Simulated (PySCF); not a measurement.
One of the candidates below gave these computed data.

All candidates are C5H10FNSi2.

- 13C NMR: chemical shifts (computed TMS as zero) by class: 93.2 (1 C), 69.4 (1 C), 16.5 (1 C), 15.0 (1 C), 1.0 (1 C) ppm [GIAO PBE0/pcSseg-1]
- Dipole: 0.95 D [PBE0/pcSseg-1]
- NMR, other nuclei: isotropic shieldings of nuclei other than C and H, by class: 247 (1 N), 354 (1 F), 358 (1 Si), 408 (1 Si) ppm [GIAO PBE0/pcSseg-1]
- Rotational structure: rotational constants A, B, C: 1.318, 0.997, 0.694 GHz [GFN2-xTB]
- 1H NMR: chemical shifts (computed TMS as zero) by class: 5.35 (1 H), 4.96 (3 H), 1.15 (1 H), 1.12 (1 H), 1.04 (1 H), 1.04 (1 H), 0.99 (1 H), 0.15 (1 H) ppm [GIAO PBE0/pcSseg-1]

Electronic properties: PySCF, gas phase, density fitting. Levels stand in brackets. Isolated species at its GFN2-xTB geometry (one conformer only). Each NMR value is the plain mean over a class of atoms that symmetry, rotation or inversion makes alike.

Question: Which candidate is it?
A. `C=N[C@@H]1[SiH2]C=C[SiH2][C@@H]1F`
B. `C#C[Si@@H](N[SiH3])C1(F)CC1`
C. `N#C[C@@]1([SiH2]F)CCC[SiH2]1`
D. `CC[Si@@]1(F)C[SiH2][C@H]1C#N`
E. `C#CC1([Si@@H](F)N[SiH3])CC1`

Answer: E. It is `C#CC1([Si@@H](F)N[SiH3])CC1`. Numbering: `[CH:1]#[C:2][C:3]1([Si@@H:4]([F:5])[NH:6][SiH3:7])[CH2:8][CH2:9]1`. Its formula, C5H10FNSi2, gives 3 degrees of unsaturation: 1 ring and 2 π bonds in the structure found. 5 carbons fall into 5 classes; from least to most shielded: alkyne carbon [C2] (93.2 ppm), terminal alkyne carbon [C1] (69.4 ppm), three-membered-ring carbon [C8] (16.5 ppm), three-membered-ring carbon [C9] (15.0 ppm), ring sp3 carbon bound to silicon [C3] (1.0 ppm). Hydrogen classes from least to most shielded: 1 H on a fluorine-bound silicon, Si4 (5.35 ppm), 3 H on an SiH3 silicon, Si7 (4.96 ppm), 1 H on a three-membered-ring carbon, C8 (1.15 ppm), 1 H on a terminal alkyne carbon, C1 (1.12 ppm), 1 H on a three-membered-ring carbon, C9 (1.04 ppm), 1 H on a three-membered-ring carbon, C9 (1.04 ppm), 1 H on a three-membered-ring carbon, C8 (0.99 ppm), 1 H on a nitrogen bridging silicon atoms, N6 (0.15 ppm). The other shieldings belong to: 247 ppm, nitrogen bridging silicon atoms [N6]; 354 ppm, silicon-bound fluorine [F5]; 358 ppm, fluorine-bound silicon [Si4]; 408 ppm, SiH3 silicon [Si7]. The optimised geometry has point group C1 and is an asymmetric top.

The others, at the same levels:
- `N#C[C@@]1([SiH2]F)CCC[SiH2]1` fails: its computed 13C shifts are 125.2 (1 C), 38.9 (1 C), 30.7 (1 C), 11.3 (1 C), 10.5 (1 C) ppm, 1H shifts are 5.23 (1 H), 5.19 (1 H), 4.61 (1 H), 4.54 (1 H), 2.30 (1 H), 2.26 (1 H), 2.06 (1 H), 1.66 (1 H), 1.32 (1 H), 0.98 (1 H) ppm and rotational constant A is 1.457 GHz (against 1.318 GHz).
- `C#C[Si@@H](N[SiH3])C1(F)CC1` fails: its computed 13C shifts are 102.3 (1 C), 90.2 (1 C), 72.3 (1 C), 14.8 (1 C), 11.4 (1 C) ppm, 1H shifts are 4.84 (3 H), 4.52 (1 H), 2.05 (1 H), 1.28 (1 H), 1.24 (1 H), 0.70 (1 H), 0.58 (1 H), 0.54 (1 H) ppm and rotational constant A is 1.583 GHz (against 1.318 GHz).
- `CC[Si@@]1(F)C[SiH2][C@H]1C#N` fails: its computed 13C shifts are 122.9 (1 C), 14.4 (1 C), 7.7 (1 C), 7.2 (1 C), 4.1 (1 C) ppm, 1H shifts are 4.90 (1 H), 4.76 (1 H), 2.04 (1 H), 1.48 (1 H), 1.40 (3 H), 1.16 (1 H), 0.98 (1 H), 0.90 (1 H) ppm and rotational constant A is 1.205 GHz (against 1.318 GHz).
- `C=N[C@@H]1[SiH2]C=C[SiH2][C@@H]1F` fails: its computed 13C shifts are 160.9 (1 C), 152.5 (1 C), 145.2 (1 C), 92.8 (1 C), 67.7 (1 C) ppm, 1H shifts are 7.77 (1 H), 7.62 (1 H), 7.18 (1 H), 6.92 (1 H), 5.33 (1 H), 4.83 (1 H), 4.71 (1 H), 4.48 (1 H), 4.17 (1 H), 4.10 (1 H) ppm and smallest rotational constant is 0.906 GHz (against 0.694 GHz).

Each candidate is one conformer, not necessarily the lowest. The conformers computed, where there is a choice (atom-mapped SMILES and torsion angles):
- `[CH:1]#[C:2][C:3]1([Si@@H:4]([F:5])[NH:6][SiH3:7])[CH2:8][CH2:9]1`: C2–C3–Si4–F5 164°, C3–Si4–N6–Si7 50°
- `[CH:1]#[C:2][Si@@H:3]([NH:4][SiH3:5])[C:6]1([F:7])[CH2:8][CH2:9]1`: C2–Si3–N4–Si5 -62°, C2–Si3–C6–F7 -95°
- `[CH3:1][CH2:2][Si@@:3]1([F:4])[CH2:5][SiH2:6][C@H:7]1[C:8]#[N:9]`: C1–C2–Si3–F4 179°

The conformers of `N#C[C@@]1([SiH2]F)CCC[SiH2]1` and `C=N[C@@H]1[SiH2]C=C[SiH2][C@@H]1F` aren't listed.

Cost: 5 timed runs behind this (PBE0/pcSseg-1 NMR shielding; inputs of 19 atoms) took 50 to 83 s of wall time each (median 76 s), on one thread of various AMD EPYC and Arm Neoverse processors. The hosts were shared with other jobs.
